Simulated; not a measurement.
```yaml
crystal:
  periodic: [false, false, false]
  atoms:
    - {symbol: Co, position_ang: [-0.085820, -0.047798, 1.868949]}
    - {symbol: C, position_ang: [-0.945876, 1.448297, 2.330261]}
    - {symbol: O, position_ang: [-1.484329, 2.421134, 2.620915]}
    - {symbol: C, position_ang: [1.015638, -0.491442, 3.217443]}
    - {symbol: O, position_ang: [1.719492, -0.826706, 4.060497]}
    - {symbol: C, position_ang: [-1.360015, -1.229388, 2.109347]}
    - {symbol: O, position_ang: [-2.199835, -1.994355, 2.295843]}
    - {symbol: Co, position_ang: [1.396641, 1.169505, 0.365828]}
    - {symbol: C, position_ang: [0.559808, 2.729923, 0.060613]}
    - {symbol: O, position_ang: [0.047208, 3.728795, -0.183420]}
    - {symbol: C, position_ang: [2.473122, 1.063212, -1.017108]}
    - {symbol: O, position_ang: [3.186420, 0.968353, -1.914702]}
    - {symbol: C, position_ang: [2.585196, 1.488304, 1.660056]}
    - {symbol: O, position_ang: [3.339013, 1.699900, 2.501241]}
    - {symbol: C, position_ang: [0.997692, -0.754912, 0.401688]}
    - {symbol: C, position_ang: [1.812017, -1.978692, 0.214571]}
    - {symbol: C, position_ang: [-0.055470, -0.071120, -0.098355]}
    - {symbol: C, position_ang: [-1.092691, -0.142448, -1.189121]}
    - {symbol: C, position_ang: [-0.435367, 0.285042, -2.514352]}
    - {symbol: C, position_ang: [-2.282624, 0.773969, -0.885101]}
    - {symbol: C, position_ang: [-1.571133, -1.600442, -1.317158]}
    - {symbol: H, position_ang: [1.180682, -2.876385, 0.328635]}
    - {symbol: H, position_ang: [2.250018, -2.003587, -0.798153]}
    - {symbol: H, position_ang: [2.633319, -2.045716, 0.943620]}
    - {symbol: H, position_ang: [-1.152527, 0.165772, -3.342556]}
    - {symbol: H, position_ang: [-0.122070, 1.339525, -2.479183]}
    - {symbol: H, position_ang: [0.451018, -0.329724, -2.738491]}
    - {symbol: H, position_ang: [-2.797854, 0.457146, 0.035201]}
    - {symbol: H, position_ang: [-3.009739, 0.745675, -1.712417]}
    - {symbol: H, position_ang: [-1.958711, 1.817659, -0.752094]}
    - {symbol: H, position_ang: [-0.733715, -2.272703, -1.562388]}
    - {symbol: H, position_ang: [-2.319178, -1.681213, -2.122427]}
    - {symbol: H, position_ang: [-2.040331, -1.955573, -0.387698]}
basis:
  gaussian: {orbitals: def2-SVP}
hamiltonian: {xc: {name: B97}}
accuracy: high
scf: {omitted_lower_state_checks: [starts]}
output: {forces: true}
```

```sh
$ dft run in.yaml --threads 2 --pin off --events-out ev --progress --plain --max-ram 32768MiB --backend cuda --devices 0, --max-vram 18GiB
```

Shortened log:

```
Functional definition: B97
9504 factors; integrals over basis functions are off by at most 1.5e-7 eV
mean field evaluation 1: about -101144.1494 eV, gradient 1.2e2 eV
mean field evaluation 2: about -100362.2834 eV, gradient 6.0e2 eV
mean field evaluation 4: about -101166.9520 eV, gradient 5.3e1 eV
mean field evaluation 8: about -101169.3059 eV, gradient 4.4e1 eV
mean field evaluation 16: about -101172.6676 eV, gradient 9.4e-5 eV
mean field -101172.66758599 eV, -3718.0269564878 hartree, gradient 1.3e-8 eV, S^2 0.000000; 0 other end points of the search recorded, 0 dependent functions left out
reference -101172.66759084 eV, -3718.0269566662 hartree; 96, 96 occupied and 292, 292 virtual orbitals, 9504 factors
Total energy: -101172.66759084 eV, -3718.0269566662 hartree
Atom 0 at    -0.085820    -0.047798     1.868949 Å, force     0.089314     0.085321    -0.083354 eV/Å
Atom 1 at    -0.945876     1.448297     2.330261 Å, force    -0.289854     0.501843     0.170776 eV/Å
Atom 2 at    -1.484329     2.421134     2.620915 Å, force     0.095651    -0.218904    -0.022335 eV/Å
Atom 3 at     1.015638    -0.491442     3.217443 Å, force     0.370558    -0.185555     0.461339 eV/Å
Atom 4 at     1.719492    -0.826706     4.060497 Å, force    -0.167102     0.067881    -0.165645 eV/Å
Atom 5 at    -1.360015    -1.229388     2.109347 Å, force    -0.475129    -0.450425     0.140733 eV/Å
Atom 6 at    -2.199835    -1.994355     2.295843 Å, force     0.231780     0.206554    -0.037270 eV/Å
Atom 7 at     1.396641     1.169505     0.365828 Å, force    -0.068377    -0.093475     0.113014 eV/Å
Atom 8 at     0.559808     2.729923     0.060613 Å, force    -0.257952     0.559698    -0.123259 eV/Å
Atom 9 at     0.047208     3.728795    -0.183420 Å, force     0.136645    -0.209870     0.056702 eV/Å
Atom 10 at     2.473122     1.063212    -1.017108 Å, force     0.421722    -0.040302    -0.506612 eV/Å
Atom 11 at     3.186420     0.968353    -1.914702 Å, force    -0.177103     0.038737     0.239616 eV/Å
Atom 12 at     2.585196     1.488304     1.660056 Å, force     0.409312     0.113306     0.436525 eV/Å
Atom 13 at     3.339013     1.699900     2.501241 Å, force    -0.136573    -0.020337    -0.200118 eV/Å
Atom 14 at     0.997692    -0.754912     0.401688 Å, force    -0.184215     0.133182    -0.048495 eV/Å
Atom 15 at     1.812017    -1.978692     0.214571 Å, force     0.098546    -0.188380    -0.056880 eV/Å
Atom 16 at    -0.055470    -0.071120    -0.098355 Å, force     0.192046    -0.110944     0.077906 eV/Å
Atom 17 at    -1.092691    -0.142448    -1.189121 Å, force     0.028173    -0.036435    -0.037701 eV/Å
Atom 18 at    -0.435367     0.285042    -2.514352 Å, force     0.031256     0.040937    -0.168184 eV/Å
Atom 19 at    -2.282624     0.773969    -0.885101 Å, force    -0.148246     0.103171     0.024730 eV/Å
Atom 20 at    -1.571133    -1.600442    -1.317158 Å, force    -0.088397    -0.150291    -0.042169 eV/Å
Atom 21 at     1.180682    -2.876385     0.328635 Å, force    -0.002372    -0.051292     0.000582 eV/Å
Atom 22 at     2.250018    -2.003587    -0.798153 Å, force     0.031632    -0.027150    -0.029179 eV/Å
Atom 23 at     2.633319    -2.045716     0.943620 Å, force     0.035791    -0.015178     0.022865 eV/Å
Atom 24 at    -1.152527     0.165772    -3.342556 Å, force    -0.007829     0.007585    -0.058860 eV/Å
Atom 25 at    -0.122070     1.339525    -2.479183 Å, force     0.000511     0.014730    -0.040968 eV/Å
Atom 26 at     0.451018    -0.329724    -2.738491 Å, force     0.012115    -0.007982    -0.038757 eV/Å
Atom 27 at    -2.797854     0.457146     0.035201 Å, force    -0.042896     0.016685     0.003672 eV/Å
Atom 28 at    -3.009739     0.745675    -1.712417 Å, force    -0.046891     0.011314    -0.023981 eV/Å
Atom 29 at    -1.958711     1.817659    -0.752094 Å, force    -0.038117     0.020691    -0.008086 eV/Å
Atom 30 at    -0.733715    -2.272703    -1.562388 Å, force     0.002373    -0.042082    -0.013907 eV/Å
Atom 31 at    -2.319178    -1.681213    -2.122427 Å, force    -0.035318    -0.033962    -0.031094 eV/Å
Atom 32 at    -2.040331    -1.955573    -0.387698 Å, force    -0.021055    -0.039070    -0.011606 eV/Å
Dipole moment:    -0.078796    -0.401711    -0.420552 e Å
Checks for a lower state left out: starts
```

Hardware: 2 threads of AMD EPYC 7R13 on a shared host and a share (18 GiB) of an NVIDIA H100 80GB HBM3. Wall time 54 s, peak host memory 3.3 GiB.

The restricted singlet is unstable towards broken spin symmetry in Hartree–Fock (as tested in another run); at RKS B97/def2-SVP this wasn't settled.
